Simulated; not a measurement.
Results of a calculation; reference values are marked as such.
The seaborgium ion Sg6+, 100 electrons, occupied as [Rn] 5f13 7s1 (not the ground configuration).

Code: a radial shooting solver on a logarithmic mesh with Libxc functionals. Model: scalar-relativistic Kohn-Sham, BLYP, spin-polarised, spherical densities, finite nucleus; open shells are filled with parallel spins first (spin-orbit coupling, left out, can overturn this in heavy ions); Fermi nuclear charge, rms radius 5.97 fm (estimated from 0.836 A^(1/3) + 0.57 fm).

Energy parts (hartree):
total: -40447.4221
kinetic: 51245.1753
electron-nucleus: -105452.4392
Hartree: 14372.5632
exchange-correlation: -612.7214

Orbitals (lengths in bohr, moments of r in powers of bohr; <r^-3> diverges for s and p1/2):
\begin{tabular}{lrrrrr}
orbital & occ. & eigenvalue (hartree) & <r^4> & <r^-3> & <1/r> \\ \hline
1s up & 1 & -6092.800 & 8.797e-08 & - & 163.2 \\
1s down & 1 & -6092.799 & 8.797e-08 & - & 163.2 \\
2s up & 1 & -1210.111 & 0.00001112 & - & 38.56 \\
2s down & 1 & -1210.111 & 0.00001112 & - & 38.56 \\
2p up & 3 & -943.9618 & 0.00001216 & 89230 & 29.09 \\
2p down & 3 & -943.9609 & 0.00001216 & 89230 & 29.09 \\
3s up & 1 & -321.2006 & 0.0003926 & - & 13.93 \\
3s down & 1 & -321.1923 & 0.0003926 & - & 13.93 \\
3p up & 3 & -249.5330 & 0.0005378 & 22930 & 11.35 \\
3p down & 3 & -249.5241 & 0.0005378 & 22930 & 11.35 \\
3d up & 5 & -200.7209 & 0.0004270 & 2179 & 10.31 \\
3d down & 5 & -200.7136 & 0.0004269 & 2179 & 10.31 \\
4s up & 1 & -90.74697 & 0.007439 & - & 6.109 \\
4s down & 1 & -90.74121 & 0.007439 & - & 6.108 \\
4p up & 3 & -67.49045 & 0.01138 & 6484 & 5.115 \\
4p down & 3 & -67.48553 & 0.01138 & 6483 & 5.115 \\
4d up & 5 & -48.89090 & 0.01387 & 576.4 & 4.597 \\
4d down & 5 & -48.88534 & 0.01387 & 576.4 & 4.597 \\
4f up & 7 & -30.83362 & 0.01321 & 134.6 & 4.251 \\
4f down & 7 & -30.82535 & 0.01321 & 134.6 & 4.251 \\
5s up & 1 & -24.24225 & 0.1134 & - & 2.867 \\
5s down & 1 & -24.21970 & 0.1133 & - & 2.868 \\
5p up & 3 & -16.62906 & 0.1992 & 1768 & 2.393 \\
5p down & 3 & -16.60136 & 0.1990 & 1770 & 2.394 \\
5d up & 5 & -10.04227 & 0.3581 & 135.7 & 2.030 \\
5d down & 5 & -10.01188 & 0.3581 & 135.8 & 2.031 \\
6s up & 1 & -6.14116 & 2.178 & - & 1.272 \\
6s down & 1 & -6.11619 & 2.178 & - & 1.271 \\
6p up & 3 & -4.17379 & 4.976 & 335.7 & 1.005 \\
6p down & 3 & -4.15069 & 4.947 & 335.9 & 1.006 \\
5f up & 7 & -3.97601 & 1.145 & 20.76 & 1.559 \\
5f down & 6 & -3.94591 & 1.147 & 20.76 & 1.559 \\
7s up & 1 & -2.34122 & 38.76 & - & 0.5860 \\
7s down & 0 & -2.30644 & 39.43 & - & 0.5842 \\
\end{tabular}

The highest occupied level is 7s up at -63.708 eV. The spin density at the nucleus is 1649 e/bohr^3 (1s 5, 2s -0, 3s -11, 4s 11, 5s -29, 6s 18, 7s 1656).

Timing: the calculation behind this took 0.39 s of wall time on one thread (processor not recorded).
